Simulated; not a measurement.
The numbers below are computed, except where a source is named.
All-electron atom: neutral dubnium in [Rn] 5f13 6d4 7p2 (not the ground configuration).

Code: a radial shooting solver on a logarithmic mesh with Libxc functionals. Model: Dirac Kohn-Sham, PBE, spin-unpolarised, spherical densities, point nucleus; open shells are shared between the two j in proportion to 2j + 1.

Energy parts (eV):
part                       energy
total                 -1082788.82
kinetic                1466862.37
electron-nucleus      -2925931.64
Hartree                 393095.08
exchange-correlation    -16814.64

Orbitals (lengths in bohr, moments of r in powers of bohr; <r^-3> diverges for s and p1/2; r(max) is where P^2 peaks):
orbital,occ.,eigenvalue (eV),<r^-3>,r(max)
1s1/2,2,-161824.7,-,0.006165
2s1/2,2,-31891.33,-,0.03895
2p1/2,2,-30842.76,-,0.02651
2p3/2,4,-23249.35,57760,0.03735
3s1/2,2,-8383.389,-,0.1112
3p1/2,2,-7914.274,-,0.1021
3p3/2,4,-6104.763,15210,0.1232
3d3/2,4,-5417.225,2742,0.09371
3d5/2,6,-5085.461,1928,0.09904
4s1/2,2,-2305.857,-,0.2464
4p1/2,2,-2088.141,-,0.2416
4p3/2,4,-1586.210,4315,0.2809
4d3/2,4,-1258.637,751.0,0.2672
4d5/2,6,-1172.760,510.8,0.2777
4f5/2,6,-741.4283,135.6,0.2295
4f7/2,8,-716.9021,124.3,0.2340
5s1/2,2,-560.2873,-,0.4965
5p1/2,2,-468.2947,-,0.5048
5p3/2,4,-332.4207,1160,0.5813
5d3/2,4,-201.6583,177.3,0.6084
5d5/2,6,-181.8556,118.0,0.6313
6s1/2,2,-91.1599,-,1.017
6p1/2,2,-61.7151,-,1.088
6p3/2,4,-37.9431,187.5,1.294
5f5/2,5.57143,-33.6061,19.93,0.7121
5f7/2,7.42857,-30.1544,17.80,0.7266
6d3/2,1.6,-7.5850,14.07,1.674
6d5/2,2.4,-6.1007,8.482,1.782
7p1/2,0.666667,-4.0449,-,3.094
7p3/2,1.33333,-2.3481,12.54,3.936

The highest occupied level is 7p3/2 at -2.348 eV. Summed over all electrons, <r^2> = 108.5 bohr^2, which gives a Langevin (diamagnetic) susceptibility term of -85.9 x 10^-6 cm^3/mol.

Time and hardware: the calculation behind this took 0.27 s (wall time) on one thread (processor not recorded).
